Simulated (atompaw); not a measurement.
Sm PAW (atompaw): all-electron and pseudo phase curves

```
Element                 : samarium
Generator               : atompaw 4.2.0.5
Type                    : PAW
Functional              : PBE
Relativity              : scalar-relativistic
Frozen core             : [Kr] 4d10 4f6
Valence charge          : 10
Reference configuration : 5s2 5p6 5d0 6s2 6p0
Partial waves           : 5s (bound): rc 1.55 bohr; 6s (bound): rc 2.15 bohr; 5p (bound): rc 2.05 bohr; 6p (bound, empty): rc 3.00 bohr; 5d (bound, empty): rc 3.00 bohr; 5d channel at 2.05 Ry: rc 3.00 bohr
Local potential         : troulliermartins scheme with l = 3 at 1 Ry, radius 2.15 bohr
Core correction         : smooth core density matched at 1.90 bohr
Augmentation charge     : sinc compensation charge, radius 2.70 bohr; PAW radius 3.00 bohr; waves and projectors: custom polynom2 7 10 vanderbiltortho
```

The phase is arctan(r·u′/u) with u = r·R(r), unwrapped; energies in Ry, scanned from -5 to 5 Ry. A pole is an energy at which the radial function vanishes at the test radius. The pseudo phase is shifted by a multiple of π to meet the all-electron one at the reference energy, and phase errors are pseudo minus all-electron; the curves can meet again beyond the range given. Levels narrower than the energy grid can be missing from the lists of poles.

Question: For each channel, where are the poles, and over which energies does the pseudopotential scatter like the atom?

Answer:

```
channel  radius (bohr)  reference energy (Ry)  poles, all-electron  poles, pseudo  unbroken range about the reference energy with phases within 0.05 rad  phase error 1 Ry above the reference energy (rad)
      s           3.00                  -0.26          -3.13, 2.48    -3.13, 2.51                                                        the whole range                                             +0.001
      p           3.00                  -0.09          -1.54, 3.73    -1.56, 2.01                                                            -1.8 to 0.2                                             +0.664
      d           3.00                  -0.12                 0.67    -3.69, 0.67                                                             above -3.6                                             +0.000
```

Note: ghost states, extra bound levels that the all-electron valence spectrum of the same l lacks: s at -376.6 eV, d at -50.6 eV, p at -0.97 eV. A true bound ghost makes a file unfit for plane-wave use.

Phases in the p channel:

```
E (Ry)  all-electron  pseudo
 -5.00         1.409   1.365
 -4.76         1.404   1.358
 -4.52         1.399   1.351
 -4.28         1.392   1.343
 -4.04         1.385   1.334
 -3.80         1.377   1.323
 -3.56         1.367   1.311
 -3.32         1.356   1.297
 -3.08         1.341   1.279
 -2.84         1.322   1.255
 -2.60         1.294   1.221
 -2.36         1.247   1.164
 -2.12         1.137   1.030
 -1.88         0.457   0.246
 -1.64        -1.452  -1.458
 -1.40        -1.658  -1.687
 -1.16        -1.732  -1.769
 -0.92        -1.781  -1.819
 -0.68        -1.823  -1.858
 -0.44        -1.869  -1.895
 -0.20        -1.923  -1.933
  0.04        -1.996  -1.974
  0.28        -2.101  -2.024
  0.52        -2.274  -2.085
  0.76        -2.585  -2.167
  1.00        -3.128  -2.289
  1.24        -3.727  -2.502
  1.48        -4.104  -2.974
  1.72        -4.308  -3.938
  1.96        -4.428  -4.627
  2.20        -4.506  -4.950
  2.44        -4.561  -5.165
  2.68        -4.603  -5.359
  2.92        -4.635  -5.566
  3.16        -4.662  -5.802
  3.40        -4.685  -6.065
  3.64        -4.705  -6.336
  3.88        -4.723  -6.585
  4.12        -4.741  -6.795
  4.36        -4.758  -6.962
  4.60        -4.775  -7.092
  4.84        -4.792  -7.194
```

Run time: the atompaw run behind this needed 18 s of wall time on one thread (processor not recorded).
